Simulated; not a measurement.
Reaction (redistribution): `C[NH][GaH][CH3]` + `C=C([SiH3])CC` → `C[CH2][GaH][CH3]` + `C=C([SiH3])NC`

Isolated molecules relaxed with PBE0-D4/def2-TZVP; ΔE leaves out vibrations. CBS: MP2 limit from def2 TZ/QZ plus the TZ coupled-cluster correction, frozen cores. Functionals use def2-TZVPP. For Ga outer-core shells are correlated without core-valence functions, which leaves a few kJ/mol of doubt a bond. Scalar relativity is left out up to krypton. One conformer a species, not always the lowest.

| level | ΔE (kJ/mol) |
| --- | --- |
| PBE0-D4 | 70.2 |
| PBE0 | 69.8 |

What does CCSD(T)/CBS give? (Best estimate.)

The calculation gave: +85.0 kJ/mol. The listed levels differ from it by -14.8, -15.2 kJ/mol.

Largest T1 diagnostic among the species: 0.013.

CCSD(T)/CBS has its own doubt, a few kJ/mol and more with outer-core shells, so smaller differences from it don't rank the levels.

Wall times of runs on species here: CCSD(T)/def2-TZVPP single point (4 runs), 2.1 to 6 min each. They ran on 4 threads of various AMD EPYC, Arm Neoverse and Intel Xeon processors (where recorded). Some shared hosts; development build.
